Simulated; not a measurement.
Start from `CC[O][AlH2]` and change one atom or group to get `CC[O][AlH][I]`.

PBE0-D4/def2-TZVP geometries, multiplicity 1. Each molecule was computed in one conformer, which needn't be the lowest.

Elements past krypton have def2 core potentials.

```
                                          property  `CC[O][AlH2]`
  size of the dipole moment (B3LYP/def2-TZVPP) / D           0.94
                 HOMO energy (PBE/def2-TZVPP) / eV          -6.57
size of the dipole moment (ωB97M-V/def2-TZVPP) / D           0.94
             LUMO energy (ωB97M-V/def2-TZVPP) / eV           0.62
                LUMO energy (PBE0/def2-TZVPP) / eV          -0.96
    size of the dipole moment (PBE/def2-TZVPP) / D           0.93
```

(1) Give the same properties after the change, and the shifts. (An estimate is asked.)

## Answers

(1) Computed: 
```csv
property,`CC[O][AlH][I]`,shift
size of the dipole moment (B3LYP/def2-TZVPP) / D,1.06,0.12
HOMO energy (PBE/def2-TZVPP) / eV,-6.63,-0.06
size of the dipole moment (ωB97M-V/def2-TZVPP) / D,1.08,0.14
LUMO energy (ωB97M-V/def2-TZVPP) / eV,0.59,-0.03
LUMO energy (PBE0/def2-TZVPP) / eV,-1.04,-0.08
size of the dipole moment (PBE/def2-TZVPP) / D,1.07,0.14
```

With PBE0 the HOMO rises by 0.24 eV and the LUMO falls by 0.08 eV, so the gap narrows by about 0.32 eV. PBE moves the HOMO by -0.06 eV and ωB97M-V by 0.44 eV. Dipoles are sizes alone; their direction can turn.

B3LYP here is the variant with VWN-RPA as its local correlation; programs differ in this.

Positive LUMOs are unbound, so they and the gaps depend on the basis.

Wall times of runs on species here (11 atoms): PBE0-D4/def2-TZVPP single point (2 runs), 3.9 to 4.5 s each on 2 to 4 threads; B97M-V/def2-TZVPP single point, 15 s on 2 threads; wB97M-V/def2-TZVPP single point (2 runs), 16 to 19 s each on 2 to 4 threads; PBE0-D4/def2-TZVP relaxation (2 runs), 45 to 98 s each on 2 to 4 threads; PBE0-D4/def2-TZVP vibrational analysis, 3.3 min on 2 threads. The processor was Arm Neoverse V1 (where recorded). Some hosts were shared with other jobs. The program was a development build.
